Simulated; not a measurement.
Br, 35 electrons, occupied as [Ar] 3d10 4s2 4p5 (the NIST ground configuration). All-electron calculation, Dirac Kohn-Sham, exchange-only B88, spin-unpolarised, spherical densities, finite nucleus; open shells are shared between the two j in proportion to 2j + 1; Fermi nuclear charge, rms radius 4.1629 fm. Program: a radial shooting solver on a logarithmic mesh with Libxc functionals.

Normalised radial functions P(r) = r R(r) (large component), r in bohr:

r           3p1/2   3d3/2    4s1/2
0.004252   0.0121  0.0001   0.0676
0.005581   0.0189  0.0001   0.0837
0.007326   0.0298  0.0003   0.1018
0.009615   0.0470  0.0006   0.1211
0.01252    0.0728  0.0013   0.1390
0.01643    0.1132  0.0028   0.1532
0.02157    0.1731  0.0059   0.1577
0.02831    0.2585  0.0123   0.1452
0.03716    0.3728  0.0249   0.1076
0.04878    0.5122  0.0491   0.0387
0.06403    0.6577  0.0938  -0.0596
0.08405    0.7658  0.1718  -0.1698
0.1103     0.7660  0.2984  -0.2532
0.1448     0.5762  0.4852  -0.2550
0.1901     0.1489  0.7282  -0.1322
0.2495    -0.4623  0.9930   0.1014
0.3275    -1.0704  1.2106   0.3418
0.4298    -1.4236  1.2974   0.4265
0.5642    -1.3729  1.2033   0.2435
0.7405    -1.0007  0.9540  -0.1622
0.9643    -0.5585  0.6446  -0.5870
1.266     -0.2220  0.3530  -0.8456
1.661     -0.0597  0.1519  -0.8243
2.181     -0.0099  0.0483  -0.5921
2.862     -0.0009  0.0105  -0.3173
3.757     0.0000  0.0014  -0.1240
4.931     0.0000  0.0001  -0.0334
6.473     0.0000  0.0000  -0.0057

3p1/2: eigenvalue -176.83 eV, 1 radial node at r = 0.204 bohr, <r> = 0.557 bohr, 90 % of the charge inside 0.852 bohr. 3d3/2: eigenvalue -66.227 eV, 0 radial nodes, <r> = 0.588 bohr, 90 % of the charge inside 0.971 bohr. 4s1/2: eigenvalue -19.187 eV, 3 radial nodes at r = 0.0548, 0.224, 0.671 bohr, <r> = 1.68 bohr, 90 % of the charge inside 2.51 bohr.

Timing: the run behind this took 0.11 s on one thread (processor not recorded).
